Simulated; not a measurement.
Compare A (`NCC[SiH2]F`) with its isomer B (`C[Si](C)(N)F`).

Isolated molecules relaxed with PBE0-D4/def2-TZVP; ΔE leaves out vibrations. CBS: MP2 limit from def2 TZ/QZ plus the TZ coupled-cluster correction, frozen cores. Functionals use def2-TZVPP. B3LYP here is the variant with VWN-RPA as its local correlation; programs differ in this. One conformer a species, not always the lowest.

A:

Z-matrix (Å, degrees):
```
C
C 1 1.521
N 1 1.455 2 110.5
H 1 1.095 2 109.4 3 -118.3
H 1 1.101 2 109.1 3 125.6
Si 2 1.858 1 114.8 3 174.7
H 2 1.097 1 110.2 3 -62.8
H 2 1.097 1 109.3 3 53.5
H 3 1.013 1 110.2 2 62.7
H 3 1.013 1 110.7 2 -179.3
F 6 1.606 2 109.8 1 62.2
H 6 1.486 2 111.3 1 -56.0
H 6 1.485 2 111.2 1 -179.1
```

B:

```xyz
13

C     0.238    0.102    1.698
Si   -0.059   -0.406   -0.062
C     1.014    0.451   -1.310
N    -1.696   -0.123   -0.453
F     0.329   -1.972   -0.144
H     0.079    1.174    1.829
H     1.260   -0.135    2.002
H    -0.438   -0.427    2.376
H     0.879    1.534   -1.267
H     0.775    0.120   -2.325
H     2.069    0.229   -1.132
H    -2.431   -0.367    0.191
H    -2.018   -0.180   -1.405
```

**Question.** Which isomer does CCSD(T)/CBS put lower? Give the gap. (An estimate is asked.)

**Answer.** The calculation gave: B, by 49.9 kcal/mol.

**Question.** Give E(B) − E(A) in kcal/mol with PBE0-D4, LDA (SPW92), B3LYP, BLYP-D4, PBE-D4, MP2/def2-TZVPP, CCSD/def2-TZVPP. (An estimate is asked.)

**Answer.** Computed: PBE0-D4 -49.2, LDA (SPW92) -48.7, B3LYP -49.1, BLYP-D4 -49.1, PBE-D4 -48.4, MP2/def2-TZVPP -50.6, CCSD/def2-TZVPP -49.1. None reverses the order clearly.

**Question.** Does the order hold for the free energy at 298.15 K (harmonic terms from PBE0-D4)? (Estimate.)

**Answer.** The program gave: Yes: G(B) − G(A) = -50.0 kcal/mol, for one conformer each.

Largest T1 diagnostic: 0.010.

From PBE to PBE0 (25 % exact exchange), in def2-TZVPP and without D4, E(B) − E(A) moves by −0.9 kcal/mol. At CCSD(T), def2-SVP lies +7.8 kcal/mol from the extrapolated value and def2-TZVPP +0.8 kcal/mol.

Wall-clock times of runs on species here (13 atoms): BLYP-D4/def2-TZVPP single point (2 runs), 1.8 to 1.9 s each; PBE-D4/def2-TZVPP single point (2 runs), 2.4 s each; PBE0-D4/def2-TZVPP single point (2 runs), 2.6 to 2.8 s each; PBE0-D4/def2-TZVP relaxation (2 runs), 26 to 46 s each; PBE0-D4/def2-TZVP vibrational analysis (2 runs), 2.5 to 2.9 min each; CCSD(T)/def2-TZVPP single point (2 runs), 2.1 to 3.7 min each. They ran on 4 threads of Arm Neoverse V2 or Intel Xeon at 2.8 GHz. The hosts were shared, so the times are rough. The program was a development build.
